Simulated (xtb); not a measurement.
V, charge -1, singlet (GFN-xTB shapes and energies of metal compounds can be far from the true ones) (a state made from the parent by changing its charge); GFN0-xTB (xtb 6.7.1).

Here is a job for xtb.
```
$ xtb mol.xyz --gfn 0 --chrg -1 --uhf 0 --json

# file mol.xyz
1

V      0.00000000     0.00000000     0.00000000
```

The log (banner, timings and long lists left out):

```
   ID    Z sym.   atoms
    1   23 V      1

           -------------------------------------------------
          |                Calculation Setup                |
           -------------------------------------------------

           -------------------------------------------------
          |                 G F N 0 - x T B                 |
           -------------------------------------------------

          ...................................................
          :                      SETUP                      :
          :.................................................:
          :  # basis functions                  10          :
          :  # atomic orbitals                   9          :
          :  # shells                            3          :
          :  # electrons                         6          :
          :  electronic temp.          300.0000000     K    :
          :  accuracy                    1.0000000          :
          :  -> integral cutoff          0.2500000E+02      :
          :  -> integral neglect         0.1000000E-07      :
          ...................................................

         :::::::::::::::::::::::::::::::::::::::::::::::::::::
         ::                     SUMMARY                     ::
         :::::::::::::::::::::::::::::::::::::::::::::::::::::
         :: total energy              -2.918379925296 Eh    ::
         :: gradient norm              0.000000000000 Eh/a0 ::
         :: HOMO-LUMO gap              0.000000000000 eV    ::
         ::.................................................::
         :: H0 energy                 -2.229094656213 Eh    ::
         :: repulsion energy           0.000000000000 Eh    ::
         :: electrostat energy        -0.689285269084 Eh    ::
         :: -> Gsolv                   0.000000000000 Eh    ::
         ::    -> Gsasa                0.000000000000 Eh    ::
         ::    -> Gshift               0.000000000000 Eh    ::
         :: dispersion energy          0.000000000000 Eh    ::
         :: short-range corr.          0.000000000000 Eh    ::
         :: add. restraining           0.000000000000 Eh    ::
         :: total charge              -1.000000000000 e     ::
         :::::::::::::::::::::::::::::::::::::::::::::::::::::

           -------------------------------------------------
          |                Property Printout                |
           -------------------------------------------------

    * Orbital Energies and Occupations

         #    Occupation            Energy/Eh            Energy/eV
      -------------------------------------------------------------
         1        2.0000           -0.4634085             -12.6100
         2        0.8000           -0.3239709              -8.8157
         3        0.8000           -0.3239709              -8.8157 (HOMO)
         4        0.8000           -0.3239709              -8.8157 (LUMO)
         5        0.8000           -0.3239709              -8.8157
         6        0.8000           -0.3239709              -8.8157
         7                         -0.0778687              -2.1189
         8                         -0.0778687              -2.1189
         9                         -0.0778687              -2.1189
      -------------------------------------------------------------
                  HL-Gap            0.0000000 Eh            0.0000 eV
             Fermi-level            0.0000000 Eh            0.0000 eV

     #   Z          covCN         q      C6AA      α(0)
     1  23 V        0.000    -1.000  1303.493   107.307

 Mol. C6AA /au·bohr⁶  :       1303.492590
 Mol. C8AA /au·bohr⁸  :     144427.309862
 Mol. α(0) /au        :        107.307112

Wiberg/Mayer (AO) data.
largest (>0.10) Wiberg bond orders for each atom

 ---------------------------------------------------------------------------
     #   Z sym  total        # sym  WBO       # sym  WBO       # sym  WBO
 ---------------------------------------------------------------------------
     1  23 V    0.000
 ---------------------------------------------------------------------------

 dipole moment from electron density (au)
     X       Y       Z
   0.0000   0.0000   0.0000  total (Debye):    0.000

           -------------------------------------------------
          | TOTAL ENERGY               -2.918379925296 Eh   |
          | GRADIENT NORM               0.000000000000 Eh/α |
          | HOMO-LUMO GAP               0.000000000000 eV   |
           -------------------------------------------------

normal termination of xtb
```
